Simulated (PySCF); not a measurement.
Al(Me)2(NCO) (C3H6AlNO), SMILES [CH3][Al]([CH3])[N]=C=O. Heavy atoms are numbered as in [Al:1]([CH3:2])([CH3:6])[N:10]=[C:11]=[O:12]. Hydrogens are named by the atom that carries them.

The structure is a stationary point at r2SCAN-D4/def2-SVP. A frequency run showed that this geometry is not a minimum. The structure was generated by enumeration; whether it is a known compound was not checked. The values are those of a single conformer.

All values below come from PySCF with ωB97X/def2-TZVP.

ESP charges are fitted to the potential on shells at 1.4 to 2.0 van der Waals radii. Atomic charges (e), one atom of each kind:

| atom | Mulliken | ESP fit | Löwdin | meta-Löwdin | IAO |
|---|---|---|---|---|---|
| Al1 | 0.66 | 1.27 | 0.23 | 0.97 | 1.18 |
| C2 (CH3) | -0.59 | -0.96 | -0.48 | -0.66 | -0.82 |
| H on C2 | 0.14 | 0.20 | 0.14 | 0.13 | 0.16 |
| N10 | -0.45 | -0.84 | 0.07 | -0.53 | -0.62 |
| C11 | 0.47 | 0.72 | -0.33 | 0.51 | 0.55 |
| O12 | -0.29 | -0.42 | 0.15 | -0.39 | -0.40 |
